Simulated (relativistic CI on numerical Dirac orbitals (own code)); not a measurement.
## Rf XI: computed level list

Method of calculation: Dirac-Coulomb-Breit CI, KLI orbitals optimised for each configuration, QED by a radiative potential, unscaled Slater integrals (own radial code, finite nucleus).

Configurations in the expansion (outside the closed core [Xe] 4f14 5d10): 5f8 6s2 6p6, 5f9 6s2 6p5, 5f10 6s 6p5. Levels of other configurations are missing.

```
No.  Configuration  Term   J  E (cm⁻¹)   %  Landé g          jj configuration (%)
  1    5f9 6s2 6p5    7I   9       0.0  66    1.285          5f7/2^3 6p3/2^3 (66)
  2    5f9 6s2 6p5    5I   8   13620.5  39    1.259          5f7/2^3 6p3/2^3 (74)
  3    5f9 6s2 6p5    5G   6   13827.3  52    1.268          5f7/2^3 6p3/2^3 (71)
  4    5f9 6s2 6p5    7G   7   14235.2  35    1.300          5f7/2^3 6p3/2^3 (68)
  5    5f9 6s2 6p5    5G   6   18619.1  32    1.332          5f7/2^3 6p3/2^3 (60)
  6    5f9 6s2 6p5    5F   5   19549.2  27    1.269          5f7/2^3 6p3/2^3 (80)
  7    5f9 6s2 6p5    7I   8   21610.6  69    1.263  5f5/2^5 5f7/2^4 6p3/2^3 (75)
  8    5f9 6s2 6p5    5H   7   26252.4  39    1.257          5f7/2^3 6p3/2^3 (51)
  9    5f9 6s2 6p5    3D   3   26345.6  34    1.251          5f7/2^3 6p3/2^3 (79)
 10    5f9 6s2 6p5    5F   5   28502.0  19    1.362          5f7/2^3 6p3/2^3 (46)
 11    5f9 6s2 6p5    5F   4   28803.4  21    1.263          5f7/2^3 6p3/2^3 (66)
 12    5f9 6s2 6p5    3P   2   29524.7  17    1.389          5f7/2^3 6p3/2^3 (81)
 13    5f9 6s2 6p5    5G   6   31161.4  41    1.269          5f7/2^3 6p3/2^3 (69)
 14    5f9 6s2 6p5    7G   7   31742.6  50    1.311  5f5/2^5 5f7/2^4 6p3/2^3 (62)
 15    5f9 6s2 6p5    3F   4   32212.4  27    1.274          5f7/2^3 6p3/2^3 (62)
 16    5f9 6s2 6p5    7G   6   32632.3  23    1.287  5f5/2^5 5f7/2^4 6p3/2^3 (74)
 17    5f9 6s2 6p5    3L   9   32865.0  26    1.155  5f5/2^5 5f7/2^4 6p3/2^3 (58)
 18    5f9 6s2 6p5    5F   3   33113.7  16    1.280          5f7/2^3 6p3/2^3 (61)
 19    5f9 6s2 6p5    3D   1   33349.6  28    1.162          5f7/2^3 6p3/2^3 (81)
 20    5f9 6s2 6p5    5G   5   33558.7  43    1.260  5f5/2^5 5f7/2^4 6p3/2^3 (78)
 21    5f9 6s2 6p5    7H   7   35232.7  38    1.213  5f5/2^5 5f7/2^4 6p3/2^3 (65)
 22    5f9 6s2 6p5    7F   4   35295.5  22    1.373  5f5/2^5 5f7/2^4 6p3/2^3 (43)
 23    5f9 6s2 6p5    5F   5   35810.7  30    1.331  5f5/2^5 5f7/2^4 6p3/2^3 (52)
 24    5f9 6s2 6p5    5I   6   37680.5  18    1.224  5f5/2^5 5f7/2^4 6p3/2^3 (69)
 25    5f9 6s2 6p5    7G   2   38995.2  38    0.969  5f5/2^5 5f7/2^4 6p3/2^3 (38)
 26    5f9 6s2 6p5    7G   1   39214.3  29    0.402          5f7/2^3 6p3/2^3 (48)
 27    5f9 6s2 6p5    5L  10   39503.1  56    1.153  5f5/2^5 5f7/2^4 6p3/2^3 (93)
 28    5f9 6s2 6p5    5M  11   39789.9  61    1.141  5f5/2^5 5f7/2^4 6p3/2^3 (90)
 29    5f9 6s2 6p5    5G   4   39952.6  30    1.155  5f5/2^5 5f7/2^4 6p3/2^3 (74)
 30    5f9 6s2 6p5    7G   3   41196.1  21    1.304  5f5/2^5 5f7/2^4 6p3/2^3 (68)
 31    5f9 6s2 6p5    5H   5   41425.0  19    1.114  5f5/2^5 5f7/2^4 6p3/2^3 (55)
 32    5f9 6s2 6p5    5D   2   43142.0  18    1.145  5f5/2^5 5f7/2^4 6p3/2^3 (84)
 33    5f9 6s2 6p5    7H   8   43210.0  17    1.108  5f5/2^5 5f7/2^4 6p3/2^3 (75)
 34    5f9 6s2 6p5    5G   3   43436.3  21    1.225  5f5/2^5 5f7/2^4 6p3/2^3 (62)
 35    5f9 6s2 6p5    3K   6   43737.7  16    1.096  5f5/2^5 5f7/2^4 6p3/2^3 (49)
 36    5f9 6s2 6p5    5F   4   44417.3  24    1.304  5f5/2^5 5f7/2^4 6p3/2^3 (62)
 37    5f9 6s2 6p5    7D   1   44453.0  24    1.837  5f5/2^5 5f7/2^4 6p3/2^3 (79)
 38    5f9 6s2 6p5    3D   3   44771.6  16    1.237  5f5/2^5 5f7/2^4 6p3/2^3 (41)
 39    5f9 6s2 6p5    5D   0   45541.6  38                   5f7/2^3 6p3/2^3 (45)
 40    5f9 6s2 6p5    3I   7   45876.1  17    1.120  5f5/2^5 5f7/2^4 6p3/2^3 (74)
 41    5f9 6s2 6p5    5D   4   46533.3  18    1.248  5f5/2^5 5f7/2^4 6p3/2^3 (46)
 42    5f9 6s2 6p5    5D   2   46586.1  21    1.011  5f5/2^5 5f7/2^4 6p3/2^3 (54)
 43    5f9 6s2 6p5    5D   1   48225.5  22    1.076  5f5/2^5 5f7/2^4 6p3/2^3 (59)
 44    5f9 6s2 6p5    3G   3   49378.7  21    1.013  5f5/2^5 5f7/2^4 6p3/2^3 (52)
 45    5f9 6s2 6p5    5G   5   49972.6  28    1.203  5f5/2^5 5f7/2^4 6p3/2^3 (68)
```

Energies count from the lowest computed level. Filled j subshells are mostly left out of the jj labels.

The mean weight of the leading LS term, summed over parents, in these 45 levels is 30 %, and that of the leading jj configuration (from the same eigenvectors) 65 %, so jj coupling describes them better and the LS labels are nominal.

At this charge energies of transitions that change n are usually good to better than 1 %, and those within a shell (Δn = 0) to a few per cent. Terms inside the open d or f shell come out 10 to 20 % too wide with unscaled integrals. Levels and lines within the n = 5 or 6 shells can be off by up to 10 % or somewhat more, and those that change n by about 2 %, since core polarisation is missing. The computed lowest level isn't the tabulated ground level, which NIST ASD gives as 5f8 7F6.

LS names give the leading component of a level, which can be under half, so a name can repeat, a term be missing and a line seem to break the LS rules.

The run behind this took 2.1 s of wall time on one thread (processor not recorded).
